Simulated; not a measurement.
Species: CHBN2 (charge 0, multiplicity 1), formula CHBN2.

Problem. How many basis functions does frozen-core CCSD(T)/cc-pVTZ // CAM-B3LYP-D3(BJ)/def2-TZVP use, how many core orbitals are frozen, and how many electrons are correlated?

Solution. 134 basis functions and 4 frozen orbitals, which leaves 18 correlated electrons. Core time is of the order of seconds.
